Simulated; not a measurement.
Cost against result

Saddle point of CH₉NOSi, closed shell (CH₆OSi ([CH3][SiH2][OH]) + NH₃ → SiNH₅O ([NH2][SiH2][OH]) + CH₄; bonds formed: Si1–N7, C2–H6; bonds broken: Si1–C2, H6–N7), PBE0-D4/def2-TZVP structure:

```
atom    x (Å)    y (Å)    z (Å)
 Si1   0.3315   0.7253   0.2586
  C2  -0.6080  -1.2711   0.9117
  H3   1.4973   0.2246   1.0159
  H4  -0.9731   1.2559   0.7365
  O5   1.0470   2.1574  -0.2712
  H6  -0.1949  -0.9484  -0.5376
  N7   0.1904  -0.1957  -1.3648
  H8  -0.5443  -0.8994   1.9397
  H9  -1.6719  -1.4678   0.7256
 H10  -0.0765  -2.2331   0.9153
 H11   0.4489   2.8799  -0.4631
 H12  -0.5086   0.1385  -2.0161
 H13   1.0624  -0.3661  -1.8506
```

Barriers are electronic and count from the start structure reached by relaxing down the imaginary mode.

Computed with an electronic-structure code (basis: as named in each row); correlated methods freeze the cores. B3LYP uses VWN-RPA correlation. Extrapolation: Hartree–Fock as exp(−7.88 √X), correlation as X^−2.97.

Times are rough, for one single point on 4 threads of a shared host (Intel Xeon).

The estimate by CCSD(T) at an estimated basis limit (MP2 extrapolated from triple and quadruple zeta, plus CCSD(T) − MP2 in triple zeta) is 51.33 kcal/mol.

```csv
method,basis,time (s),barrier (kcal/mol),method less estimate
HF,STO-3G,under 1,86.24,34.91
PBE-D4,STO-3G,under 1,44.12,-7.20
SPW92,def2-SVP,1,34.29,-17.04
PBE-D4,def2-SVP,2,42.76,-8.57
B3LYP-D4,6-31G,2,49.70,-1.63
PBE0-D4,def2-SVP,2,46.65,-4.68
SPW92,def2-TZVPP,4,35.53,-15.79
BLYP-D4,def2-TZVPP,5,48.67,-2.66
PBE-D4,def2-TZVPP,6,43.62,-7.70
BHLYP-D4,def2-TZVPP,6,55.36,4.04
wB97M-V,def2-SVP,6,48.73,-2.60
B3LYP-D4,def2-TZVPP,7,51.09,-0.24
r2SCAN-D4,def2-TZVPP,8,46.59,-4.74
PBE0-D4,def2-TZVPP,8,47.05,-4.28
CAM-B3LYP-D4,def2-TZVPP,8,51.77,0.44
CCSD(T),def2-SVP,8,55.46,4.14
r2SCAN0-D4,def2-TZVPP,10,48.76,-2.57
RPA on PBE,def2-TZVPP,11,51.90,0.58
B2PLYP,def2-TZVPP,12,52.16,0.83
PBE-QIDH,def2-TZVPP,12,49.53,-1.80
B97M-V,def2-TZVPP,14,51.64,0.31
wB97X-V,def2-TZVPP,14,51.16,-0.17
wB97M-V,def2-TZVPP,14,49.70,-1.63
MP2,def2-QZVPP,49,49.76,-1.57
CCSD(T),def2-TZVPP,180,51.72,0.39
```

All methods are single points on the PBE0-D4 structures.

T1 diagnostic: at most 0.011.

Labels in which every atom is bracketed show which atoms are joined, not bond orders.
